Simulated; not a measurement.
Results of a calculation; reference values are marked as such.
Np+, configuration [Rn] 5f4 6d1 7s1 (the NIST ground configuration). Code: a radial shooting solver on a logarithmic mesh with Libxc functionals. Model: scalar-relativistic Kohn-Sham, PBE, spin-polarised, spherical densities, point nucleus; open shells are filled with parallel spins first (spin-orbit coupling, left out, can overturn this in heavy ions).

Normalised radial functions P(r) = r R(r), r in bohr:

| r | 5f up |
|---|---|
| 0.002621 | 0.0000 |
| 0.003076 | 0.0000 |
| 0.003609 | 0.0000 |
| 0.004235 | 0.0000 |
| 0.004931 | 0.0000 |
| 0.005786 | 0.0000 |
| 0.00679 | 0.0000 |
| 0.007968 | 0.0001 |
| 0.009351 | 0.0001 |
| 0.01089 | 0.0002 |
| 0.01277 | 0.0003 |
| 0.01499 | 0.0005 |
| 0.01759 | 0.0009 |
| 0.02065 | 0.0017 |
| 0.02403 | 0.0028 |
| 0.0282 | 0.0047 |
| 0.0331 | 0.0080 |
| 0.03884 | 0.0132 |
| 0.04558 | 0.0216 |
| 0.05306 | 0.0337 |
| 0.06227 | 0.0525 |
| 0.07307 | 0.0798 |
| 0.08575 | 0.1174 |
| 0.1006 | 0.1668 |
| 0.1181 | 0.2273 |
| 0.1375 | 0.2920 |
| 0.1613 | 0.3603 |
| 0.1893 | 0.4168 |
| 0.2222 | 0.4455 |
| 0.2607 | 0.4294 |
| 0.3035 | 0.3600 |
| 0.3562 | 0.2250 |
| 0.418 | 0.0327 |
| 0.4905 | -0.1980 |
| 0.5756 | -0.4376 |
| 0.6701 | -0.6423 |
| 0.7864 | -0.8035 |
| 0.9229 | -0.8900 |
| 1.083 | -0.8996 |
| 1.271 | -0.8437 |
| 1.48 | -0.7475 |
| 1.736 | -0.6212 |
| 2.038 | -0.4885 |
| 2.391 | -0.3642 |
| 2.806 | -0.2576 |
| 3.293 | -0.1723 |
| 3.833 | -0.1105 |
| 4.498 | -0.0640 |
| 5.279 | -0.0337 |
| 6.195 | -0.0160 |
| 7.27 | -0.0066 |
| 8.463 | -0.0024 |
| 9.932 | -0.0007 |
| 11.65 | -0.0002 |

5f up: eigenvalue -11.282 eV, 1 radial node at r = 0.428 bohr, <r> = 1.39 bohr, 90 % of the charge inside 2.26 bohr.

Time and hardware: the calculation behind this needed 0.56 s of wall time on one thread (processor not recorded).
